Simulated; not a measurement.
Reactions of GaH4ISSi (`S[SiH2][GaH][I]`).

Calculated with an electronic-structure code (gas phase, PBE0-D4/def2-TZVP geometries, no zero-point term in ΔE). CCSD(T)/CBS is the MP2 limit (def2-TZVPP, def2-QZVPP) plus CCSD(T) − MP2 in def2-TZVPP, frozen cores. This one scheme is used for every species. Functionals use def2-TZVPP. Elements past krypton have def2 core potentials. For Br, Ga, I outer-core shells are correlated without core-valence functions, which leaves a few kJ/mol of doubt a bond. Scalar relativity is left out up to krypton. One conformer a species, not always the lowest. Close contacts that the SMILES don't draw, and that count in the energies: S···Ga 2.84 Å in `[CH3][GaH][SiH2]S`.

| reaction | r2SCAN-D4 (eV) | CCSD(T)/CBS(def2) (eV) |
| --- | --- | --- |
| `S[SiH2][GaH][I]` + `[CH3][GaH][CH2]F` → `[CH3][GaH][SiH2]S` + `F[CH2][GaH][I]` | 0.05 | 0.12 |
| `S[SiH2][GaH][I]` + NH₃ → `N[SiH2]S` + `[GaH2][I]` | -0.24 | -0.23 |
| `S[SiH2][GaH][I]` + H₂ → `[GaH2][I]` + `[SiH3]S` | 0.13 | 0.13 |
| `S[SiH2][GaH][I]` + `FC(Cl)Br` → `S[SiH2][GaH2]` + `FC(Cl)(Br)I` | 2.41 | 2.41 |
| `S[SiH2][GaH][I]` + CH₄ → `[CH3][GaH][SiH2]S` + HI | 1.75 | 1.77 |

Largest T1 diagnostic: 0.013, for `S[SiH2][GaH2]`.

Wall times of runs on species here (2 to 11 atoms): PBE0-D4/def2-TZVPP single point (14 runs), 0.05 to 3.5 s each; PBE0-D4/def2-TZVP vibrational analysis (12 runs), 0.15 s to 1.9 min each. They ran on 2 to 4 threads of various AMD EPYC, Arm Neoverse and Intel Xeon processors (where recorded). Some hosts were shared, and the program was a development build.
